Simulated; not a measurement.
Program: an electronic-structure code. Geometries: PBE0-D4/def2-TZVP. ΔE: electronic, gas phase. CCSD(T)/CBS adds triple-zeta CCSD(T) − MP2 to the extrapolated MP2 energy (def2 sets, frozen cores). This one scheme is used for every species. Functionals use def2-TZVPP. For Br outer-core shells are correlated without core-valence functions, which leaves a few kJ/mol of doubt a bond. Scalar relativity is left out up to krypton. Each species was taken in one conformer, which may not be the lowest.

Consider the silylene formation by 1,1-elimination: `O=CO[SiH](F)Br` → `F[Si]Br` + `O=CO`.

| species | PBE-D4 energy (Eh) |
| --- | --- |
| `O=CO[SiH](F)Br` | -3152.72741 |
| `F[Si]Br` | -2963.00065 |
| `O=CO` | -189.64832 |

Question: Work out ΔE.

Answer: ΔE = (-2963.00065) + (-189.64832) − (-3152.72741) = 0.07844 Eh = +49.2 kcal/mol. CCSD(T)/CBS gives +56.6 kcal/mol.

Largest T1 diagnostic among the species: 0.016.

The D4 term adds +4.0 kcal/mol with B3LYP and +2.2 kcal/mol with PBE0; it sums over pairs of atoms, weighted by their polarisabilities, and B3LYP, whose exchange is more repulsive, gets the larger term. From PBE to PBE0 (25 % exact exchange), in def2-TZVPP and without D4, ΔE moves by +5.7 kcal/mol.

B3LYP here is the variant with VWN-RPA as its local correlation; programs differ in this.

Wall times of runs on species here (3 to 8 atoms): PBE-D4/def2-TZVPP single point (3 runs), 0.81 to 3 s each; PBE0-D4/def2-TZVPP single point (3 runs), 0.9 to 4.2 s each; CCSD(T)/def2-TZVPP single point (3 runs), 3.3 s to 5.4 min each; PBE0-D4/def2-TZVP vibrational analysis (2 runs), 11 to 51 s each. They ran on 2 to 4 threads of AMD EPYC or Arm Neoverse V1. The hosts were shared, and the program was a development build.
